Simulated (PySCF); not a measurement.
PySCF input file for CH5N2, SMILES NC=[NH2+], charge +1, CAM-B3LYP/def2-TZVPD. Geometry optimised at PBE-D3(BJ)/def2-TZVP. One conformer was computed; it need not be the lowest.

```python
import numpy as np
from pyscf import gto, scf, dft, lo
from pyscf.data import radii
from pyscf.prop.polarizability import rks as pol

mol = gto.M(
    atom='''
    N     0.00000000    1.16815484   -0.17565151
    C     0.00000000    0.00000000    0.42781733
    N     0.00000000   -1.16815484   -0.17565151
    H     0.00000000    1.27183478   -1.18933761
    H     0.00000000    2.02286160    0.37530695
    H     0.00000000    0.00000000    1.52027858
    H     0.00000000   -1.27183477   -1.18933762
    H     0.00000000   -2.02286161    0.37530694
    ''',
    basis='def2-TZVPD',
    charge=1,
    spin=0,
    symmetry=True,
    max_memory=1600,
    verbose=4,
)
mf = dft.RKS(mol, xc='cam-b3lyp').density_fit(auxbasis='def2-universal-jkfit')
mf.grids.level = 3
mf.conv_tol = 1e-10
mf.max_cycle = 100
mf.kernel()
mf.analyze()

# [left out here: the lines that compute and print the populations, bond orders and multipoles]
```

Output:

```
[...]
MO #65 (A1 #28), energy= 0.690841115074761 occ= 0
MO #66 (B1 #11), energy= 0.711335048392446 occ= 0
MO #67 (B2 #21), energy= 0.725400626451311 occ= 0
MO #68 (A1 #29), energy= 0.737432007238716 occ= 0
MO #69 (B2 #22), energy= 0.784342988759104 occ= 0
MO #70 (A1 #30), energy= 0.793334136675277 occ= 0
MO #71 (B2 #23), energy= 0.856091070073912 occ= 0
MO #72 (A2 #8), energy= 0.868153892651457 occ= 0
MO #73 (A1 #31), energy= 0.967379475984185 occ= 0
MO #74 (B2 #24), energy= 1.03345557801576 occ= 0
MO #75 (A1 #32), energy= 1.16504587997992 occ= 0
MO #76 (B1 #12), energy= 1.17350513259711 occ= 0
MO #77 (A2 #9), energy= 1.17426263083336 occ= 0
MO #78 (B2 #25), energy= 1.23982301949813 occ= 0
MO #79 (B1 #13), energy= 1.25102090355887 occ= 0
MO #80 (B2 #26), energy= 1.29714455696177 occ= 0
MO #81 (A2 #10), energy= 1.30709623321178 occ= 0
MO #82 (A1 #33), energy= 1.39737434630079 occ= 0
MO #83 (B1 #14), energy= 1.42945692186742 occ= 0
MO #84 (A1 #34), energy= 1.534429981571 occ= 0
MO #85 (A1 #35), energy= 1.54729566635826 occ= 0
MO #86 (A1 #36), energy= 1.57415229119271 occ= 0
MO #87 (B2 #27), energy= 1.60243964396249 occ= 0
MO #88 (B1 #15), energy= 1.65246243958412 occ= 0
MO #89 (A1 #37), energy= 1.68876004076923 occ= 0
MO #90 (A2 #11), energy= 1.72859366138719 occ= 0
MO #91 (B1 #16), energy= 1.76740422713759 occ= 0
MO #92 (A1 #38), energy= 1.83082244684136 occ= 0
MO #93 (B2 #28), energy= 1.8407790942756 occ= 0
MO #94 (B2 #29), energy= 1.93942396150183 occ= 0
MO #95 (A2 #12), energy= 1.95212635744455 occ= 0
MO #96 (B2 #30), energy= 2.04111304135362 occ= 0
MO #97 (A1 #39), energy= 2.06990694871187 occ= 0
MO #98 (B1 #17), energy= 2.07551581537029 occ= 0
MO #99 (B2 #31), energy= 2.16377180761456 occ= 0
MO #100 (A1 #40), energy= 2.20672591909476 occ= 0
MO #101 (A2 #13), energy= 2.2467243972659 occ= 0
MO #102 (B1 #18), energy= 2.25351716651652 occ= 0
MO #103 (B2 #32), energy= 2.34656781324072 occ= 0
MO #104 (A1 #41), energy= 2.41311009104776 occ= 0
MO #105 (B2 #33), energy= 2.4735096363011 occ= 0
MO #106 (B2 #34), energy= 2.5202331106704 occ= 0
MO #107 (A1 #42), energy= 2.52106370049066 occ= 0
MO #108 (A1 #43), energy= 2.60303205645677 occ= 0
MO #109 (A1 #44), energy= 2.70894503185348 occ= 0
MO #110 (B2 #35), energy= 2.74811323139144 occ= 0
MO #111 (A1 #45), energy= 2.7978684491557 occ= 0
MO #112 (B2 #36), energy= 2.80624565627047 occ= 0
MO #113 (A2 #14), energy= 2.83826970888441 occ= 0
MO #114 (B1 #19), energy= 2.85533405598855 occ= 0
MO #115 (A1 #46), energy= 2.91772131164583 occ= 0
MO #116 (B2 #37), energy= 2.96431125557521 occ= 0
MO #117 (B1 #20), energy= 2.98463357807197 occ= 0
MO #118 (A2 #15), energy= 3.07755269448089 occ= 0
MO #119 (B1 #21), energy= 3.07933554764637 occ= 0
MO #120 (A1 #47), energy= 3.09981703689973 occ= 0
MO #121 (A1 #48), energy= 3.26113206063978 occ= 0
MO #122 (B2 #38), energy= 3.30974897007911 occ= 0
MO #123 (A1 #49), energy= 3.43014029390793 occ= 0
MO #124 (A1 #50), energy= 3.50557712653584 occ= 0
MO #125 (B2 #39), energy= 3.53426726729552 occ= 0
MO #126 (A1 #51), energy= 3.70853400385875 occ= 0
MO #127 (B2 #40), energy= 3.77331919098415 occ= 0
MO #128 (B2 #41), energy= 3.81865444399896 occ= 0
MO #129 (B1 #22), energy= 4.05217846002772 occ= 0
MO #130 (A2 #16), energy= 4.05884891904403 occ= 0
MO #131 (A1 #52), energy= 4.17603868095985 occ= 0
MO #132 (A2 #17), energy= 4.19461534187161 occ= 0
MO #133 (B1 #23), energy= 4.39968660690027 occ= 0
MO #134 (B1 #24), energy= 4.57639495188958 occ= 0
MO #135 (A2 #18), energy= 4.57798099330648 occ= 0
MO #136 (A1 #53), energy= 4.61114936455014 occ= 0
MO #137 (A2 #19), energy= 4.65055636743281 occ= 0
MO #138 (B1 #25), energy= 4.74286838197265 occ= 0
MO #139 (B2 #42), energy= 4.76492534912524 occ= 0
MO #140 (B2 #43), energy= 4.83542238836982 occ= 0
MO #141 (A1 #54), energy= 4.85116667894221 occ= 0
MO #142 (B1 #26), energy= 5.00804986088454 occ= 0
MO #143 (B2 #44), energy= 5.05159028927966 occ= 0
MO #144 (A2 #20), energy= 5.07862908762916 occ= 0
MO #145 (B2 #45), energy= 5.08067611165333 occ= 0
MO #146 (A1 #55), energy= 5.11234361814783 occ= 0
MO #147 (A1 #56), energy= 5.22106905611061 occ= 0
MO #148 (B2 #46), energy= 5.26295758179892 occ= 0
MO #149 (A1 #57), energy= 5.32819295794296 occ= 0
MO #150 (A1 #58), energy= 5.44352931698073 occ= 0
MO #151 (B2 #47), energy= 5.49883316758846 occ= 0
MO #152 (B2 #48), energy= 5.86932945710699 occ= 0
MO #153 (A1 #59), energy= 5.9562460831703 occ= 0
MO #154 (A1 #60), energy= 22.800948045535 occ= 0
MO #155 (B2 #49), energy= 31.9961193860988 occ= 0
MO #156 (A1 #61), energy= 32.1381948060608 occ= 0
 ** Mulliken pop on meta-lowdin orthogonal AOs  **
 ** Mulliken pop  **
pop of  0 N 1s            1.99991
pop of  0 N 2s            1.20442
pop of  0 N 3s            0.00280
pop of  0 N 4s            0.00103
pop of  0 N 5s            0.00044
pop of  0 N 6s            0.00019
pop of  0 N 2px           1.59023
pop of  0 N 2py           1.21271
pop of  0 N 2pz           1.26767
pop of  0 N 3px           0.00463
pop of  0 N 3py           0.00347
pop of  0 N 3pz           0.00302
pop of  0 N 4px           0.00002
pop of  0 N 4py           0.00047
pop of  0 N 4pz           0.00072
pop of  0 N 3dxy          0.00034
pop of  0 N 3dyz          0.00178
pop of  0 N 3dz^2         0.00169
pop of  0 N 3dxz          0.00017
pop of  0 N 3dx2-y2       0.00294
pop of  0 N 4dxy          0.00019
pop of  0 N 4dyz          0.00053
pop of  0 N 4dz^2         0.00062
pop of  0 N 4dxz          0.00011
pop of  0 N 4dx2-y2       0.00047
pop of  0 N 5dxy          0.00075
pop of  0 N 5dyz          0.00054
pop of  0 N 5dz^2         0.00062
pop of  0 N 5dxz          0.00010
pop of  0 N 5dx2-y2       0.00034
pop of  0 N 4f-3          0.00051
pop of  0 N 4f-2          0.00004
pop of  0 N 4f-1          0.00009
pop of  0 N 4f+0          0.00089
pop of  0 N 4f+1          0.00014
pop of  0 N 4f+2          0.00079
pop of  0 N 4f+3          0.00033
pop of  1 C 1s            1.99989
pop of  1 C 2s            0.94429
pop of  1 C 3s            0.00446
pop of  1 C 4s            0.00150
pop of  1 C 5s            0.00058
pop of  1 C 6s            0.00018
pop of  1 C 2px           0.78837
pop of  1 C 2py           0.88634
pop of  1 C 2pz           1.09334
pop of  1 C 3px           0.00075
pop of  1 C 3py           0.00679
pop of  1 C 3pz           0.00617
pop of  1 C 4px           0.00001
pop of  1 C 4py           0.00249
pop of  1 C 4pz           0.00078
pop of  1 C 3dxy          0.00715
pop of  1 C 3dyz          0.00262
pop of  1 C 3dz^2         0.00167
pop of  1 C 3dxz          0.00084
pop of  1 C 3dx2-y2       0.00204
pop of  1 C 4dxy          0.00034
pop of  1 C 4dyz          0.00064
pop of  1 C 4dz^2         0.00114
pop of  1 C 4dxz          0.00002
pop of  1 C 4dx2-y2       0.00035
pop of  1 C 5dxy          0.00103
pop of  1 C 5dyz          0.00059
pop of  1 C 5dz^2         0.00057
pop of  1 C 5dxz          0.00001
pop of  1 C 5dx2-y2       0.00052
pop of  1 C 4f-3          0.00069
pop of  1 C 4f-2          0.00003
pop of  1 C 4f-1          0.00005
pop of  1 C 4f+0          0.00097
pop of  1 C 4f+1          0.00007
pop of  1 C 4f+2          0.00080
pop of  1 C 4f+3          0.00037
pop of  2 N 1s            1.99991
pop of  2 N 2s            1.20442
pop of  2 N 3s            0.00280
pop of  2 N 4s            0.00103
pop of  2 N 5s            0.00044
pop of  2 N 6s            0.00019
pop of  2 N 2px           1.59023
pop of  2 N 2py           1.21271
pop of  2 N 2pz           1.26767
pop of  2 N 3px           0.00463
pop of  2 N 3py           0.00347
pop of  2 N 3pz           0.00302
pop of  2 N 4px           0.00002
pop of  2 N 4py           0.00047
pop of  2 N 4pz           0.00072
pop of  2 N 3dxy          0.00034
pop of  2 N 3dyz          0.00178
pop of  2 N 3dz^2         0.00169
pop of  2 N 3dxz          0.00017
pop of  2 N 3dx2-y2       0.00294
pop of  2 N 4dxy          0.00019
pop of  2 N 4dyz          0.00053
pop of  2 N 4dz^2         0.00062
pop of  2 N 4dxz          0.00011
pop of  2 N 4dx2-y2       0.00047
pop of  2 N 5dxy          0.00075
pop of  2 N 5dyz          0.00054
pop of  2 N 5dz^2         0.00062
pop of  2 N 5dxz          0.00010
pop of  2 N 5dx2-y2       0.00034
pop of  2 N 4f-3          0.00051
pop of  2 N 4f-2          0.00004
pop of  2 N 4f-1          0.00009
pop of  2 N 4f+0          0.00089
pop of  2 N 4f+1          0.00014
pop of  2 N 4f+2          0.00079
pop of  2 N 4f+3          0.00033
pop of  3 H 1s            0.69637
pop of  3 H 2s            0.00556
pop of  3 H 3s            0.00451
pop of  3 H 2px           0.00131
pop of  3 H 2py           0.00062
pop of  3 H 2pz           0.00123
pop of  3 H 3px           0.00017
pop of  3 H 3py           0.00103
pop of  3 H 3pz           0.00049
pop of  4 H 1s            0.68088
pop of  4 H 2s            0.00582
pop of  4 H 3s            0.00469
pop of  4 H 2px           0.00157
pop of  4 H 2py           0.00140
pop of  4 H 2pz           0.00049
pop of  4 H 3px           0.00036
pop of  4 H 3py           0.00061
pop of  4 H 3pz           0.00096
pop of  5 H 1s            0.79904
pop of  5 H 2s            0.00662
pop of  5 H 3s            0.00388
pop of  5 H 2px           0.00002
pop of  5 H 2py           0.00099
pop of  5 H 2pz           0.00173
pop of  5 H 3px           0.00012
pop of  5 H 3py           0.00112
pop of  5 H 3pz           0.00049
pop of  6 H 1s            0.69637
pop of  6 H 2s            0.00556
pop of  6 H 3s            0.00451
pop of  6 H 2px           0.00131
pop of  6 H 2py           0.00062
pop of  6 H 2pz           0.00123
pop of  6 H 3px           0.00017
pop of  6 H 3py           0.00103
pop of  6 H 3pz           0.00049
pop of  7 H 1s            0.68088
pop of  7 H 2s            0.00582
pop of  7 H 3s            0.00469
pop of  7 H 2px           0.00157
pop of  7 H 2py           0.00140
pop of  7 H 2pz           0.00049
pop of  7 H 3px           0.00036
pop of  7 H 3py           0.00061
pop of  7 H 3pz           0.00096
 [note: PySCF takes these on meta-Lowdin orbitals]
 ** Mulliken atomic charges  **
charge of    0N =     -0.30570
charge of    1C =      0.24156
charge of    2N =     -0.30570
charge of    3H =      0.28871
charge of    4H =      0.30322
charge of    5H =      0.18600
charge of    6H =      0.28871
charge of    7H =      0.30322

WARN: System has nonzero charge 1; the dipole moment is origin-dependent.
Location of origin: [0. 0. 0.]

Dipole moment(X, Y, Z, Debye):  0.00000, -0.00000, -0.17375
Mulliken charges [-0.2776  0.2532 -0.2776  0.2375  0.2541  0.3186  0.2375  0.2541] spin [0. 0. 0. 0. 0. 0. 0. 0.]
lowdin charges [ 0.1916 -0.1596  0.1916  0.1523  0.1496  0.1725  0.1523  0.1496] spin [0. 0. 0. 0. 0. 0. 0. 0.]
meta_lowdin charges [-0.3057  0.2416 -0.3057  0.2887  0.3032  0.186   0.2887  0.3032] spin [0. 0. 0. 0. 0. 0. 0. 0.]
IAO charges [-0.3988  0.2432 -0.3988  0.3251  0.3412  0.222   0.3251  0.3412] spin [0. 0. 0. 0. 0. 0. 0. 0.]
bond order N1-C2: Mayer 1.325, Wiberg (Lowdin) 1.970
bond order N1-N3: Mayer 0.140, Wiberg (Lowdin) 0.428
bond order C2-N3: Mayer 1.325, Wiberg (Lowdin) 1.970
bond order N1-H4: Mayer 0.969, Wiberg (Lowdin) 0.917
bond order C2-H4: Mayer -0.013, Wiberg (Lowdin) 0.189
bond order N1-H5: Mayer 0.950, Wiberg (Lowdin) 0.920
bond order C2-H5: Mayer -0.017, Wiberg (Lowdin) 0.199
bond order N1-H6: Mayer -0.012, Wiberg (Lowdin) 0.174
bond order C2-H6: Mayer 0.863, Wiberg (Lowdin) 0.752
bond order N3-H6: Mayer -0.012, Wiberg (Lowdin) 0.174
bond order C2-H7: Mayer -0.013, Wiberg (Lowdin) 0.189
bond order N3-H7: Mayer 0.969, Wiberg (Lowdin) 0.917
bond order C2-H8: Mayer -0.017, Wiberg (Lowdin) 0.199
bond order N3-H8: Mayer 0.950, Wiberg (Lowdin) 0.920
dipole / D [ 0.     -0.     -0.1737] traceless quadrupole (Buckingham) / D A [[-11.8961   0.       0.    ]
 [  0.      10.2247   0.    ]
 [  0.       0.       1.6714]]
ESP charges [-0.7397  0.5344 -0.7397  0.4603  0.4324  0.1598  0.4603  0.4324]
Isotropic polarizability 26.9850749633
Polarizability anisotropy 16.9205911145
```

The calculation finished and met its thresholds.
